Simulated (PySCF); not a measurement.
MF cations for M along the halogens

PBE0 with double-zeta basis sets in PySCF, for the lowest determinant that a PBE0 search found; no spin–orbit coupling. De refers to high-spin ground-configuration atoms (the charge goes to the atom of lower measured ionisation energy or higher electron affinity, which is not always the lowest computed limit). A positive dipole points towards F; it is taken about the centre of mass and depends on that origin.

| M | basis | charged atom | state (unpaired electrons) | Re (Å) | ωe (cm⁻¹) | De (eV) | μ (D) |
| --- | --- | --- | --- | --- | --- | --- | --- |
| F | jorge-DZP-DKH | F+ | doublet (π ↑) | 1.286 | 1231 | 3.15 | n/a |
| Cl | def2-SVPD | Cl+ | doublet (π ↑) | 1.554 | 958 | 2.72 | -1.84 |
| Br | aug-cc-pVDZ-PP/aug-cc-pVDZ | Br+ | doublet (π ↑) | 1.702 | 802 | 2.55 | -1.54 |
| I | def2-SVP | I+ | doublet (π ↑) | 1.877 | 715 | 2.42 | -2.24 |
| At | def2-SVP | At+ | doublet (π ↑) | 1.977 | 663 | n/a | -2.47 |

The shortest bond is that of F₂⁺ (1.286 Å), the longest that of AtF⁺ (1.977 Å).

The rows differ in basis set, which adds steps of its own.

Down a group the atoms grow and get heavier, so bonds lengthen and wavenumbers fall; this series shows no clear exception.

These are scalar-relativistic numbers at best; spin–orbit coupling would shift them, the dissociation energy most. For an ion De counts to the pair picked by the measured ionisation energies or electron affinities, which need not be the lowest pair at this level. States were picked by a PBE0 search and need not be the measured ground states.
